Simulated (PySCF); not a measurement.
# [ThON]−: from a saddle point downhill

PySCF 2.14.0, RKS PBE0, Th Stuttgart RSC 1997 with ECP60, O def2-SVP, N def2-SVP; non-relativistic Hamiltonian with scalar-relativistic core potentials where named; density fitting; no spin-orbit coupling. Relaxed within the symmetry of its start, the geometry (C∞v) is

```xyz
3

Th    0.0000    0.0000   -0.0218
O     0.0000    0.0000    1.9663
N     0.0000    0.0000   -1.8848
```

and its lowest harmonic modes are -122, -122, 649, 868 cm⁻¹ (negative: unstable). It was moved along the lowest mode and relaxed again, within the group Cs that the move left.

Problem. Where does it end, and how much lower?

Solution. In Cs, 0.354 eV lower, after 10 steps:
```xyz
3

Th   -0.5200   -0.0137   -0.0215
O     0.4440    0.0117    1.6896
N     0.5018    0.0132   -1.6084
```

Problem. How do the contacts change?

Solution. 
```json
{"contact": "Th1–O2 (O)", "saddle (Å)": "1.988", "end (Å)": "1.964"}
{"contact": "Th1–N3 (N)", "saddle (Å)": "1.863", "end (Å)": "1.888"}
```


No frequency check is given for the end, and other unstable modes may remain.

State: singlet.

Time and hardware: 4 timed runs behind this (inputs of 3 atoms) took 31 to 76 s of wall time each, on 2 threads of Intel Xeon Platinum 8259CL (Skylake/Cascade Lake). The hosts were shared, so the times are rough.
